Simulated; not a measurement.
Hg2+, configuration [Xe] 4f14 5d10 (the NIST ground configuration). Method: Dirac Kohn-Sham, revPBE, spin-unpolarised, spherical densities, point nucleus; computed with a radial shooting solver on a logarithmic mesh with Libxc functionals.

Unscreened Slater integrals over Kohn-Sham orbitals (cm^-1). Large and small components are both included.

integral          value
F0(5d5/2,5d5/2)  135820
F2(5d5/2,5d5/2)   70161
F4(5d5/2,5d5/2)   46387
F0(5d5/2,5d3/2)  138280
F2(5d5/2,5d3/2)   71421
G2(5d5/2,5d3/2)   71315
G4(5d5/2,5d3/2)   47191
F0(5d5/2,5p3/2)  154540
F2(5d5/2,5p3/2)   76675
G1(5d5/2,5p3/2)   93038
G3(5d5/2,5p3/2)   57526
F0(5d5/2,5p1/2)  158940
G3(5d5/2,5p1/2)   52426
F0(5d3/2,5d3/2)  140900
F2(5d3/2,5d3/2)   72899
F0(5d3/2,5p3/2)  158300
F2(5d3/2,5p3/2)   79757
G1(5d3/2,5p3/2)   98413
G3(5d3/2,5p3/2)   60876
F0(5d3/2,5p1/2)  163110
G1(5d3/2,5p1/2)   90955
F0(5p3/2,5p3/2)  184700
F2(5p3/2,5p3/2)   99440
F0(5p3/2,5p1/2)  192960
G2(5p3/2,5p1/2)  100920
F0(5p1/2,5p1/2)  202880

The calculation behind this took 0.16 s of wall time on one thread of Arm Neoverse V2. The host was shared with other jobs, which can slow a run.
